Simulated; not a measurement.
One start relaxed at several levels (unnamed code in def2-TZVP with def2 ECPs; no orbitals frozen; the program runs unrestricted): PtH2, multiplicity 3.

```xyz
3

Pt    -0.0456     0.0048    -0.2756
H      1.6417     0.0414     0.1425
H     -1.5960    -0.0463     0.1331
```
Charge 0, spin multiplicity 3.

CCSD(T) started from a stationary point reached with PBE0/def2-TZVP with def2 ECPs. Bonds are judged by distance (1.2 times the sum of covalent radii, 1.32 for bridging hydrogen, 1.5 where pieces are held stiffly; atoms across a flat four-ring of two O, N, S or halogen bridges, and doubly bridged s-block atoms, are not joined).

The multiplicity alone is fixed; the levels may sit in different spatial states.

```tsv
level	first stationary point	lowering from it (kcal/mol)	final structure	point group	Pt–H bonds (Å)	lowest mode (cm⁻¹)	rough cost (core-s, shared machine)
PBE	minimum	0.0	same bonds, bent, 134°	C2v	1.616	713	20
r2SCAN	minimum	0.0	same bonds, bent, 132°	C2v	1.604	750	40
B3LYP (VWN5)	minimum	0.0	same bonds, bent, 134°	C2v	1.617	713	20
PBE0	minimum	0.0	same bonds, bent, 132°	C2v	1.605	715	20
CCSD(T)	minimum	0.0	…	C2v	…	…	200 (from a pre-relaxed start)
```

### Question
Estimate the withheld CCSD(T) entries.

### Answer

- CCSD(T), final structure: same bonds, bent, 131°
- CCSD(T), Pt–H bonds (Å): 1.598
- CCSD(T), lowest mode (cm⁻¹): 762

Spin–orbit coupling is left out, which matters for heavy atoms.
PBE: At this level the state lies 43.3 kcal/mol above the end found at multiplicity 1.
PBE, r2SCAN, B3LYP (VWN5), PBE0: At the end point <S²> = 2.00.
r2SCAN: At this level the state lies 40.0 kcal/mol above the end found at multiplicity 1.
B3LYP (VWN5): At this level the state lies 39.9 kcal/mol above the end found at multiplicity 1.
PBE0: At this level the state lies 39.8 kcal/mol above the end found at multiplicity 1.
CCSD(T): At this level the state lies 42.0 kcal/mol above the end found at multiplicity 1.
CCSD(T): At the end point <S²> of the reference = 2.02.
CCSD(T): Frozen orbitals beyond the core potentials: 0.
